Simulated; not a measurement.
Total energies of Ge₂C₅ from the program at PBE-D4/def2-TZVP, gas phase (1 Eh = 27.2114 eV = 2625.5 kJ/mol). The reference geometry is relaxed at r2SCAN-D4/def2-SVP.

Cartesian coordinates in Å:
```
Ge -2.2591 0.2398 -0.4553
Ge -1.0819 -0.9680 1.8058
C 1.3832 -0.2660 0.5015
C -0.8032 0.7553 -1.4144
C 0.6927 -0.7793 1.4591
C 0.4708 0.6700 -1.2510
C 1.5975 0.3482 -0.6457
```

```
                 state   geometry  energy (Eh)
      charge 0 singlet  reference  -4343.54658
      charge 1 doublet  reference  -4343.23984
free Ge atom (triplet)          –  -2076.60177
 free C atom (triplet)          –    -37.79597
```

Q: Work out the vertical ionisation energy to the doublet.

A: E(charge 1 doublet) − E(charge 0 singlet) = -4343.23984 − (-4343.54658) = 0.30674 Eh = 8.35 eV. For comparison, −ε of the highest occupied level is 5.89 eV at this level, 2.46 eV less.

Q: What is the binding energy per atom against free atoms?

A: Atoms: 2 × (-2076.60177) + 5 × (-37.79597) = -4342.18339 Eh. Binding: -4342.18339 − (-4343.54658) = 1.36319 Eh = 37.09 eV, or 5.30 eV for each of 7 atoms (no zero-point energy, no counterpoise term).

The restricted singlet is unstable towards broken spin symmetry in Hartree–Fock (as tested in another run); at PBE-D4/def2-TZVP this wasn't settled. 

The structure comes from a short search, and lower isomers may exist.

Of two timed runs behind this (PBE-D4/def2-TZVP single point; inputs of 7 atoms), the shorter took 3.4 s of wall time and the longer 7.5 s, on 4 threads of Arm Neoverse V1. Launch command: `dft run in.yaml --threads 4 --pin off --events-out ev --progress --plain --max-ram 4787MiB`. The hosts were shared with other jobs. The program was a development build.
